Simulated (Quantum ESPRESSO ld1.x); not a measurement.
Results of a calculation; reference values are marked as such.
Question: Md66+, 35 electrons, occupied as [Ar] 3d10 4s2 4p5. Code: ld1.x of Quantum ESPRESSO 7.5. Model: Dirac Kohn-Sham, relativistic LDA (MacDonald-Vosko exchange, VWN5 correlation), spin-unpolarised, spherical densities, point nucleus; open shells fill j = l - 1/2 first. Some entries of the table are withheld. Estimate them.

orbital  occ.  eigenvalue (Ry)  r(max) (bohr)
1s1/2       2              (1)       0.006788
2s1/2       2       -2372.1088            (2)
2p1/2       2              (3)            (4)
2p3/2       4              (5)            (6)
3s1/2       2        -829.3690         0.1183
3p1/2       2        -799.7878            (7)
3p3/2       4        -690.2893            (8)
3d3/2       4        -647.9389        0.09727
3d5/2       6        -626.6188         0.1022
4s1/2       2        -401.0705         0.2497
4p1/2       2        -387.9079         0.2436
4p3/2       3        -349.8637         0.2734

Answer: 
(1) 1s1/2 eigenvalue (Ry): -10966.1157
(2) 2s1/2 r(max) (bohr): 0.04194
(3) 2p1/2 eigenvalue (Ry): -2303.5935
(4) 2p1/2 r(max) (bohr): 0.02908
(5) 2p3/2 eigenvalue (Ry): -1857.0110
(6) 2p3/2 r(max) (bohr): 0.03920
(7) 3p1/2 r(max) (bohr): 0.1088
(8) 3p3/2 r(max) (bohr): 0.1280

Cost: the run behind this took 0.64 s of wall time on one thread of Intel Xeon at 2.6 GHz. The host was shared with other jobs, which can slow a run.
